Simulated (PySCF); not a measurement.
# How the method changes the constants of TeAt

State: ²Π (doublet), unpaired electrons π ↑. Set-up: PySCF, scalar-relativistic core potentials, basis sets Te cc-pVDZ-PP with ECP28, At cc-pVDZ-PP with ECP60. De refers to Te + At in their high-spin ground configurations, without counterpoise correction. The functionals are run spin-unrestricted. A positive dipole means Te(−)At(+). Levels whose curve was spin-contaminated or gave no clean fit are not listed.

```json
{"Level": "UHF", "Re (Å)": "2.802", "ωe (cm⁻¹)": "176", "De (eV)": "0.461", "μ (D)": "-0.58", "CPU s a point (SCF and correlation, without the integrals)": "0.066"}
{"Level": "UHF-CCSD", "Re (Å)": "2.814", "ωe (cm⁻¹)": "176", "De (eV)": "1.34", "μ (D)": "n/a", "CPU s a point (SCF and correlation, without the integrals)": "n/a"}
{"Level": "UHF-CCSD(T)", "Re (Å)": "2.818", "ωe (cm⁻¹)": "174", "De (eV)": "1.44", "μ (D)": "n/a", "CPU s a point (SCF and correlation, without the integrals)": "2.9"}
{"Level": "PBE", "Re (Å)": "2.787", "ωe (cm⁻¹)": "180", "De (eV)": "2.21", "μ (D)": "0.37", "CPU s a point (SCF and correlation, without the integrals)": "0.27"}
{"Level": "TPSS", "Re (Å)": "2.783", "ωe (cm⁻¹)": "181", "De (eV)": "2.14", "μ (D)": "0.34", "CPU s a point (SCF and correlation, without the integrals)": "0.38"}
{"Level": "r²SCAN", "Re (Å)": "2.775", "ωe (cm⁻¹)": "185", "De (eV)": "1.96", "μ (D)": "0.22", "CPU s a point (SCF and correlation, without the integrals)": "0.34"}
{"Level": "B3LYP", "Re (Å)": "2.798", "ωe (cm⁻¹)": "178", "De (eV)": "1.88", "μ (D)": "0.09", "CPU s a point (SCF and correlation, without the integrals)": "0.33"}
{"Level": "PBE0", "Re (Å)": "2.762", "ωe (cm⁻¹)": "188", "De (eV)": "1.94", "μ (D)": "0.11", "CPU s a point (SCF and correlation, without the integrals)": "0.55"}
{"Level": "BHandHLYP", "Re (Å)": "2.777", "ωe (cm⁻¹)": "185", "De (eV)": "1.58", "μ (D)": "-0.19", "CPU s a point (SCF and correlation, without the integrals)": "0.23"}
{"Level": "LC-ωPBE", "Re (Å)": "2.735", "ωe (cm⁻¹)": "198", "De (eV)": "1.55", "μ (D)": "-0.16", "CPU s a point (SCF and correlation, without the integrals)": "0.51"}
```

(1) Which functional lies closest to UHF-CCSD(T) in De, which farthest, and by how much do they differ from it?

(2) What does the triples do here, going from UHF-CCSD to UHF-CCSD(T)?

Correlated steps freeze 8 core orbitals. Correlated levels converge slowly with the basis: in double zeta they bind strong bonds too weakly, by up to about 1 eV, and carry superposition errors of some tenths. Spin–orbit coupling is left out, which matters for elements this heavy, above all for dissociation energies. The state was picked by a PBE0 search and need not be the measured ground state.

The whole job (state search and all levels along the bond) took about 1.1 min on 1 thread of Intel Xeon 6975P-C (shared host), peak memory 0.5 GiB.

## Answers

(1) Closest is LC-ωPBE (-8.3 pm in Re, +13.8 % in ωe, +0.11 eV in De against UHF-CCSD(T) in the same basis), farthest PBE (-3.1 pm in Re, +3.4 % in ωe, +0.77 eV in De). CCSD(T) converges more slowly with the basis than the functionals do and binds too weakly in this one, so the order can change at the basis-set limit.

(2) UHF-CCSD(T) less UHF-CCSD: +0.4 pm in Re, -1.1 % in ωe, +0.10 eV in De. Correlation nearly always deepens the well. The bond lengthens, as in strong covalent bonds, where excitations into antibonding orbitals dominate.
